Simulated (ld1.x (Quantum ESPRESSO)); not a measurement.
# Au: TM pseudisation with LDA (PZ), fully relativistic reference atom.

ld1.x (Quantum ESPRESSO) 7.5 was run on this input:

```
&input
   title='Au', zed=79., rel=2, dft='PZ', iswitch=3,
   config='[Xe] 4f14 5d8 6s0 6p0', rel_dist='average',
   nld=5, rlderiv=1.90, eminld=-13.0, emaxld=5.0, deld=0.04
 /
 &inputp
   pseudotype=2, tm=.true., lloc=0,
   nlcc=.true., new_core_ps=.true., rcore=0.65,
   file_pseudopw='Au.UPF', file_wfcaegen='ae.wfc', file_wfcncgen='nc.wfc', file_beta='beta', file_chi='chi'
 /
3
5P  2  1   6.00   0.00  1.75  1.75  0.0
5D  3  2   8.00   0.00  1.15  1.15  0.0
5S  1  0   2.00   0.00  1.70  1.70  0.0
 &test
   configts(1)='5s2 5p6 5d8 6s0 6p0'
 /
```

Command:

```bash
ld1.x < Au.in > Au.out
```

Resulting log (shortened: banner, matrices, multipoles, cross overlaps and the repeated all-electron block are left out):

```
Program LD1 v.7.5
     --------------------------- All-electron run ----------------------------

     Au
     dirac relativistic calculation

     atomic number is 79.00
     dft =PZ   lsd =0 sic =0 latt =0  beta=0.20 tr2=1.0E-14
     Exchange-correlation= PZ
                           (   1   1   0   0   0   0   0)
     mesh =1279 r(mesh) = 100.03820 a.u. xmin = -7.00 dx = 0.01250
     1 Ry =  13.60569312 eV, c = 137.03599908

     n l j   nl                  e(Ry)          e(Ha)          e(eV)
     Spin orbit split results
     1 0 0.5 1S 1( 2.00)     -5926.0954     -2963.0477    -80628.6350
     2 0 0.5 2S 1( 2.00)     -1047.0838      -523.5419    -14246.3007
     2 1 0.5 2P 1( 2.00)     -1004.3845      -502.1923    -13665.3476
     2 1 1.5 2P 1( 4.00)      -869.5919      -434.7960    -11831.4009
     3 0 0.5 3S 1( 2.00)      -249.1475      -124.5738     -3389.8248
     3 1 0.5 3P 1( 2.00)      -229.9322      -114.9661     -3128.3873
     3 1 1.5 3P 1( 4.00)      -200.1934      -100.0967     -2723.7703
     4 0 0.5 4S 1( 2.00)       -56.1350       -28.0675      -763.7553
     4 1 0.5 4P 1( 2.00)       -47.9459       -23.9729      -652.3368
     4 1 1.5 4P 1( 4.00)       -40.7953       -20.3976      -555.0480
     3 2 1.5 3D 1( 4.00)      -168.2254       -84.1127     -2288.8234
     3 2 2.5 3D 1( 6.00)      -161.8296       -80.9148     -2201.8043
     5 0 0.5 5S 1( 2.00)       -10.6395        -5.3197      -144.7578
     5 1 0.5 5P 1( 2.00)        -7.9600        -3.9800      -108.3017
     5 1 1.5 5P 1( 4.00)        -6.7130        -3.3565       -91.3356
     4 2 1.5 4D 1( 4.00)       -27.3820       -13.6910      -372.5509
     4 2 2.5 4D 1( 6.00)       -26.0504       -13.0252      -354.4332
     4 3 2.5 4F 1( 6.00)        -8.8267        -4.4134      -120.0938
     4 3 3.5 4F 1( 8.00)        -8.5460        -4.2730      -116.2749
     5 2 1.5 5D 1( 3.20)        -3.0882        -1.5441       -42.0168
     5 2 2.5 5D 1( 4.80)        -2.9512        -1.4756       -40.1538
     6 0 0.5 6S 1( 0.00)        -2.4751        -1.2376       -33.6759
     6 1 0.5 6P 1( 0.00)        -1.8732        -0.9366       -25.4863
     6 1 1.5 6P 1( 0.00)        -1.7074        -0.8537       -23.2299
     Averaged results
     1 0     1S 1( 2.00)     -5926.0954     -2963.0477    -80628.6350
     2 0     2S 1( 2.00)     -1047.0838      -523.5419    -14246.3007
     2 1     2P 1( 6.00)      -914.5228      -457.2614    -12442.7165
     3 0     3S 1( 2.00)      -249.1475      -124.5738     -3389.8248
     3 1     3P 1( 6.00)      -210.1064      -105.0532     -2858.6426
     4 0     4S 1( 2.00)       -56.1350       -28.0675      -763.7553
     4 1     4P 1( 6.00)       -43.1788       -21.5894      -587.4776
     3 2     3D 1(10.00)      -164.3879       -82.1940     -2236.6119
     5 0     5S 1( 2.00)       -10.6395        -5.3197      -144.7578
     5 1     5P 1( 6.00)        -7.1287        -3.5644       -96.9910
     4 2     4D 1(10.00)       -26.5830       -13.2915      -361.6803
     4 3     4F 1(14.00)        -8.6663        -4.3332      -117.9115
     5 2     5D 1( 8.00)        -3.0060        -1.5030       -40.8990
     6 0     6S 1( 0.00)        -2.4751        -1.2376       -33.6759
     6 1     6P 1( 0.00)        -1.7626        -0.8813       -23.9820

     final scf error:  6.6E-15 reached in  34 iterations

     Etot =  -38070.277669 Ry,  -19035.138834 Ha, -517972.515066 eV

     Ekin =   43743.451402 Ry,   21871.725701 Ha,  595159.975912 eV
     Encl =  -95725.590305 Ry,  -47862.795152 Ha,-1302413.005704 eV
     Eh   =   14619.133054 Ry,    7309.566527 Ha,  198903.438053 eV
     Exc  =    -707.271819 Ry,    -353.635910 Ha,   -9622.923328 eV

     normalization and overlap integrals

     s(1S/1S) =  1.000000  <r> =   0.0169  <r2> =    0.0004  r(max) =   0.0104
     s(2S/2S) =  1.000000  <r> =   0.0705  <r2> =    0.0059  r(max) =   0.0604
     s(2P/2P) =  1.000000  <r> =   0.0580  <r2> =    0.0042  r(max) =   0.0447
     s(2P/2P) =  1.000000  <r> =   0.0665  <r2> =    0.0054  r(max) =   0.0520
     s(3S/3S) =  1.000000  <r> =   0.1834  <r2> =    0.0386  r(max) =   0.1704
     s(3P/3P) =  1.000000  <r> =   0.1737  <r2> =    0.0352  r(max) =   0.1581
     s(3P/3P) =  1.000000  <r> =   0.1894  <r2> =    0.0416  r(max) =   0.1726
     s(4S/4S) =  1.000000  <r> =   0.4071  <r2> =    0.1873  r(max) =   0.3841
     s(4P/4P) =  1.000000  <r> =   0.4095  <r2> =    0.1910  r(max) =   0.3793
     s(4P/4P) =  1.000000  <r> =   0.4438  <r2> =    0.2240  r(max) =   0.4140
     s(3D/3D) =  1.000000  <r> =   0.1649  <r2> =    0.0319  r(max) =   0.1361
     s(3D/3D) =  1.000000  <r> =   0.1697  <r2> =    0.0337  r(max) =   0.1395
     s(5S/5S) =  1.000000  <r> =   0.9235  <r2> =    0.9569  r(max) =   0.8441
     s(5P/5P) =  1.000000  <r> =   0.9954  <r2> =    1.1188  r(max) =   0.8986
     s(5P/5P) =  1.000000  <r> =   1.0901  <r2> =    1.3423  r(max) =   0.9686
     s(4D/4D) =  1.000000  <r> =   0.4521  <r2> =    0.2365  r(max) =   0.4038
     s(4D/4D) =  1.000000  <r> =   0.4634  <r2> =    0.2482  r(max) =   0.4140
     s(4F/4F) =  1.000000  <r> =   0.4948  <r2> =    0.2967  r(max) =   0.3746
     s(4F/4F) =  1.000000  <r> =   0.5018  <r2> =    0.3052  r(max) =   0.3793
     s(5D/5D) =  1.000000  <r> =   1.4105  <r2> =    2.3015  r(max) =   1.1683
     s(5D/5D) =  1.000000  <r> =   1.4557  <r2> =    2.4512  r(max) =   1.1979
     s(6S/6S) =  1.000000  <r> =   2.2638  <r2> =    5.7145  r(max) =   2.0504
     s(6P/6P) =  1.000000  <r> =   2.6053  <r2> =    7.5879  r(max) =   2.3234
     s(6P/6P) =  1.000000  <r> =   2.8125  <r2> =    8.8330  r(max) =   2.5359

     ------------------------ End of All-electron run ------------------------

     --------------------- Generating NC pseudopotential ---------------------

      Generating local pot.: lloc=0, matching radius rcloc =   1.7000

      Computing core charge for nlcc:

       r > 0.66 : true rho core
      Core charge pseudized with two Bessel functions
      Integrated core pseudo-charge :  38.76

     Fully relativistic calculation: |psi|^2

     Wfc 5P LC norm =  0.99948860 SC norm =  0.00051121 missing  0.00000019

     Wfc 5P LC norm =  0.99956677 SC norm =  0.00043216 missing  0.00000107

     Wfc 5D LC norm =  0.99974155 SC norm =  0.00025825 missing  0.00000020

     Wfc 5D LC norm =  0.99975712 SC norm =  0.00023561 missing  0.00000726

      Wfc   5P  rcut= 1.743  Using Troullier-Martins method

      Wfc   5P  rcut= 1.743  Using Troullier-Martins method

      Wfc   5D  rcut= 1.139  Using Troullier-Martins method

      Wfc   5D  rcut= 1.139  Using Troullier-Martins method

     ------------------- End of pseudopotential generation -------------------

     Computing logarithmic derivative in   1.89046

       Warning: n=2, l=0 expected 1 nodes, found 2
       Setting wfc to zero for this iteration
       (This warning will only be printed once per wavefunction)

     Computing logarithmic derivative in   1.89046
     Computing the partial wave expansion
       no projector for channel:   0
     R is outside the sphere for l=    1 j= 0.50
     R is outside the sphere for l=    1 j= 1.50
     R is outside the sphere for l=    2 j= 1.50
     R is outside the sphere for l=    2 j= 2.50

     ---------------------- Testing the pseudopotential ----------------------

     Au
     dirac relativistic calculation

     atomic number is 79.00   valence charge is 19.00
     dft =PZ   lsd =0 sic =0 latt =0  beta=0.20 tr2=1.0E-14
     mesh =1279 r(mesh) = 100.03820 xmin = -7.00 dx = 0.01250

     n l  j  nl             e AE (Ry)       e PS (Ry)    De AE-PS (Ry)
     1 0 0.5 5S   1( 2.00)      -10.63950      -10.63949       -0.00001
     2 1 0.5 5P   1( 2.00)       -7.96003       -7.96003       -0.00000
     2 1 1.5 5P   1( 4.00)       -6.71304       -6.71304        0.00000
     3 2 1.5 5D   1( 3.20)       -3.08818       -3.08797       -0.00021
     3 2 2.5 5D   1( 4.80)       -2.95125       -2.95128        0.00003
     2 0 0.5 6S   1( 0.00)       -2.47513       -3.20306        0.72793  !
     3 1 0.5 6P   1( 0.00)       -1.87321       -2.16575        0.29254  !
     3 1 1.5 6P   1( 0.00)       -1.70736       -1.76504        0.05768  !

     eps = 2.6E-15  iter = 19

     Etot =  -38070.277669 Ry,  -19035.138834 Ha, -517972.515066 eV
     Etotps =  -468.642313 Ry,    -234.321157 Ha,   -6376.203496 eV

     Ekin =      81.523425 Ry,      40.761713 Ha,    1109.182709 eV
     Encl =    -514.086248 Ry,    -257.043124 Ha,   -6994.499728 eV
     Ehrt =     188.965927 Ry,      94.482964 Ha,    2571.012419 eV
     Ecxc =    -228.875471 Ry,    -114.437736 Ha,   -3114.009428 eV
     (Ecc =    -196.393221 Ry,     -98.196610 Ha,   -2672.065892 eV)
     Epseu=       3.830053 Ry,       1.915027 Ha,      52.110532 eV

     ---------------------- End of pseudopotential test ----------------------
```

Generation and configuration tests took about 2.7 s on one core of a shared server CPU.

Transferability test of the new file with ld1.x, input:

```
&input
   title='Au', zed=79., rel=2, dft='PZ', iswitch=2,
   config='[Xe] 4f14 5d8 6s0 6p0', rel_dist='average'
 /
 &test
   file_pseudo='Au.UPF', nconf=8,
   configts(1)='5s2 5p6 5d8 6s0 6p0',
   configts(2)='5s2 5p6 5d10 6s1 6p0',
   configts(3)='5s2 5p6 5d10 6s0 6p0',
   configts(4)='5s2 5p6 5d9 6s0 6p0',
   configts(5)='5s2 5p6 5d7 6s0 6p0',
   configts(6)='5s2 5p5 5d10 6s1 6p0',
   configts(7)='5s2 5p6 5d9 6s1 6p0',
   configts(8)='5s1 5p6 5d10 6s1 6p0'
 /
```

```bash
ld1.x < Au.test.in > Au.test.out
```

Pseudopotential blocks of its output, shortened (energy terms left out; the distinct warnings before each block abridged to one line each):

```
     Warning: n=2, l=0 expected 1 nodes, found 2
     ---------------------- Testing the pseudopotential ----------------------

     n l  j  nl             e AE (Ry)       e PS (Ry)    De AE-PS (Ry)
     1 0 0.5 5S   1( 2.00)      -10.63950      -10.63949       -0.00001
     2 1 0.5 5P   1( 2.00)       -7.96003       -7.96003       -0.00000
     2 1 1.5 5P   1( 4.00)       -6.71304       -6.71304        0.00000
     3 2 1.5 5D   1( 3.20)       -3.08818       -3.08797       -0.00021
     3 2 2.5 5D   1( 4.80)       -2.95125       -2.95128        0.00003
     2 0 0.5 6S   1( 0.00)       -2.47513       -3.20306        0.72793  !
     3 1 0.5 6P   1( 0.00)       -1.87321       -2.16575        0.29254  !
     3 1 1.5 6P   1( 0.00)       -1.70736       -1.76504        0.05768  !

     eps = 2.6E-15  iter = 19

     Etot =  -38070.277669 Ry,  -19035.138834 Ha, -517972.515066 eV
     Etotps =  -468.642313 Ry,    -234.321157 Ha,   -6376.203496 eV

     ---------------------- End of pseudopotential test ----------------------

          BEWARE! Errors in PS-KS equations
     Warning: n=2, l=1 expected 0 nodes, found 1
     ---------------------- Testing the pseudopotential ----------------------

     n l  j  nl             e AE (Ry)       e PS (Ry)    De AE-PS (Ry)
     1 0 0.5 5S   1( 2.00)       -7.97575       -8.60671        0.63095  !
     2 1 0.5 5P   1( 2.00)       -5.31035       -5.94183        0.63148  !
     2 1 1.5 5P   1( 4.00)       -4.08447       -4.71704        0.63257  !
     3 2 1.5 5D   1( 4.00)       -0.59421       -1.21965        0.62543  !
     3 2 2.5 5D   1( 6.00)       -0.48120       -1.10387        0.62266  !
     2 0 0.5 6S   1( 1.00)       -0.44881       -0.58346        0.13464  !
     3 1 0.5 6P   1( 0.00)       -0.09773       -0.08260       -0.01513  !
     3 1 1.5 6P   1( 0.00)       -0.05590       -0.06048        0.00458

     eps = 6.1E-15  iter = 29

     Etot =  -38075.090439 Ry,  -19037.545219 Ha, -518037.996138 eV
     Etotps =  -473.318896 Ry,    -236.659448 Ha,   -6439.831654 eV
     dEtot_ae =      -4.812770 Ry
     dEtot_ps =      -4.676583 Ry,   Delta E=      -0.136187 Ry

     ---------------------- End of pseudopotential test ----------------------

          ---------------------- Testing the pseudopotential ----------------------

     n l  j  nl             e AE (Ry)       e PS (Ry)    De AE-PS (Ry)
     1 0 0.5 5S   1( 2.00)       -8.60448       -8.60671        0.00222
     2 1 0.5 5P   1( 2.00)       -5.94075       -5.94183        0.00108
     2 1 1.5 5P   1( 4.00)       -4.71689       -4.71704        0.00015
     3 2 1.5 5D   1( 4.00)       -1.21992       -1.21965       -0.00027
     3 2 2.5 5D   1( 6.00)       -1.10383       -1.10387        0.00004
     2 0 0.5 6S   1( 0.00)       -1.00044       -1.30057        0.30013  !
     3 1 0.5 6P   1( 0.00)       -0.56680       -0.69802        0.13122  !
     3 1 1.5 6P   1( 0.00)       -0.48627       -0.50633        0.02006  !

     eps = 7.5E-15  iter = 21

     Etot =  -38074.370861 Ry,  -19037.185430 Ha, -518028.205782 eV
     Etotps =  -472.735434 Ry,    -236.367717 Ha,   -6431.893250 eV
     dEtot_ae =      -4.093192 Ry
     dEtot_ps =      -4.093121 Ry,   Delta E=      -0.000071 Ry

     ---------------------- End of pseudopotential test ----------------------

          ---------------------- Testing the pseudopotential ----------------------

     n l  j  nl             e AE (Ry)       e PS (Ry)    De AE-PS (Ry)
     1 0 0.5 5S   1( 2.00)       -9.56647       -9.56761        0.00114
     2 1 0.5 5P   1( 2.00)       -6.89646       -6.89703        0.00057
     2 1 1.5 5P   1( 4.00)       -5.66318       -5.66321        0.00003
     3 2 1.5 5D   1( 3.60)       -2.10672       -2.10656       -0.00017
     3 2 2.5 5D   1( 5.40)       -1.98041       -1.98049        0.00008
     2 0 0.5 6S   1( 0.00)       -1.70281       -2.21365        0.51084  !
     3 1 0.5 6P   1( 0.00)       -1.18031       -1.38657        0.20626  !
     3 1 1.5 6P   1( 0.00)       -1.05672       -1.09341        0.03668  !

     eps = 2.1E-15  iter = 23

     Etot =  -38072.789043 Ry,  -19036.394522 Ha, -518006.684056 eV
     Etotps =  -471.153666 Ry,    -235.576833 Ha,   -6410.372196 eV
     dEtot_ae =      -2.511374 Ry
     dEtot_ps =      -2.511353 Ry,   Delta E=      -0.000021 Ry

     ---------------------- End of pseudopotential test ----------------------

          ---------------------- Testing the pseudopotential ----------------------

     n l  j  nl             e AE (Ry)       e PS (Ry)    De AE-PS (Ry)
     1 0 0.5 5S   1( 2.00)      -11.80355      -11.80243       -0.00112
     2 1 0.5 5P   1( 2.00)       -9.11165       -9.11101       -0.00064
     2 1 1.5 5P   1( 4.00)       -7.84699       -7.84705        0.00006
     3 2 1.5 5D   1( 2.80)       -4.14802       -4.14738       -0.00064
     3 2 2.5 5D   1( 4.20)       -4.00016       -3.99989       -0.00027
     2 0 0.5 6S   1( 0.00)       -3.30608       -4.17214        0.86605  !
     3 1 0.5 6P   1( 0.00)       -2.63090       -3.02191        0.39101  !
     3 1 1.5 6P   1( 0.00)       -2.42324       -2.50685        0.08361  !

     eps = 2.8E-15  iter = 19

     Etot =  -38066.751021 Ry,  -19033.375510 Ha, -517924.532575 eV
     Etotps =  -465.115879 Ry,    -232.557939 Ha,   -6328.223914 eV
     dEtot_ae =       3.526648 Ry
     dEtot_ps =       3.526434 Ry,   Delta E=       0.000214 Ry

     ---------------------- End of pseudopotential test ----------------------

          ---------------------- Testing the pseudopotential ----------------------

     n l  j  nl             e AE (Ry)       e PS (Ry)    De AE-PS (Ry)
     1 0 0.5 5S   1( 2.00)       -8.98005       -8.81745       -0.16259  !
     2 1 0.5 5P   1( 1.67)       -6.29679       -6.14737       -0.14943  !
     2 1 1.5 5P   1( 3.33)       -5.04674       -4.90652       -0.14022  !
     3 2 1.5 5D   1( 4.00)       -1.46155       -1.34831       -0.11324  !
     3 2 2.5 5D   1( 6.00)       -1.33349       -1.22426       -0.10923  !
     2 0 0.5 6S   1( 1.00)       -1.09583       -1.56770        0.47188  !
     3 1 0.5 6P   1( 0.00)       -0.63120       -0.73544        0.10424  !
     3 1 1.5 6P   1( 0.00)       -0.53991       -0.52184       -0.01807  !

     eps = 1.2E-15  iter = 19

     Etot =  -38070.125926 Ry,  -19035.062963 Ha, -517970.450498 eV
     Etotps =  -469.042595 Ry,    -234.521297 Ha,   -6381.649607 eV
     dEtot_ae =       0.151743 Ry
     dEtot_ps =      -0.400282 Ry,   Delta E=       0.552025 Ry

     ---------------------- End of pseudopotential test ----------------------

          ---------------------- Testing the pseudopotential ----------------------

     n l  j  nl             e AE (Ry)       e PS (Ry)    De AE-PS (Ry)
     1 0 0.5 5S   1( 2.00)       -8.83808       -8.65626       -0.18183  !
     2 1 0.5 5P   1( 2.00)       -6.16767       -6.01052       -0.15715  !
     2 1 1.5 5P   1( 4.00)       -4.93427       -4.78991       -0.14436  !
     3 2 1.5 5D   1( 3.60)       -1.39288       -1.28479       -0.10809  !
     3 2 2.5 5D   1( 5.40)       -1.27020       -1.16646       -0.10374  !
     2 0 0.5 6S   1( 1.00)       -1.08277       -1.51527        0.43250  !
     3 1 0.5 6P   1( 0.00)       -0.62565       -0.71690        0.09124  !
     3 1 1.5 6P   1( 0.00)       -0.53642       -0.51735       -0.01907  !

     eps = 9.2E-15  iter = 16

     Etot =  -38074.178602 Ry,  -19037.089301 Ha, -518025.589963 eV
     Etotps =  -473.057319 Ry,    -236.528659 Ha,   -6436.272707 eV
     dEtot_ae =      -3.900933 Ry
     dEtot_ps =      -4.415006 Ry,   Delta E=       0.514073 Ry

     ---------------------- End of pseudopotential test ----------------------

          ---------------------- Testing the pseudopotential ----------------------

     n l  j  nl             e AE (Ry)       e PS (Ry)    De AE-PS (Ry)
     1 0 0.5 5S   1( 1.00)       -9.03008       -8.90616       -0.12392  !
     2 1 0.5 5P   1( 2.00)       -6.33936       -6.20414       -0.13522  !
     2 1 1.5 5P   1( 4.00)       -5.07995       -4.94655       -0.13340  !
     3 2 1.5 5D   1( 4.00)       -1.47573       -1.35642       -0.11931  !
     3 2 2.5 5D   1( 6.00)       -1.34559       -1.23004       -0.11555  !
     2 0 0.5 6S   1( 1.00)       -1.09470       -1.59909        0.50439  !
     3 1 0.5 6P   1( 0.00)       -0.62982       -0.74083        0.11101  !
     3 1 1.5 6P   1( 0.00)       -0.53878       -0.52078       -0.01800  !

     eps = 5.7E-15  iter = 19

     Etot =  -38066.602446 Ry,  -19033.301223 Ha, -517922.511113 eV
     Etotps =  -465.523982 Ry,    -232.761991 Ha,   -6333.776435 eV
     dEtot_ae =       3.675223 Ry
     dEtot_ps =       3.118331 Ry,   Delta E=       0.556891 Ry

     ---------------------- End of pseudopotential test ----------------------
```
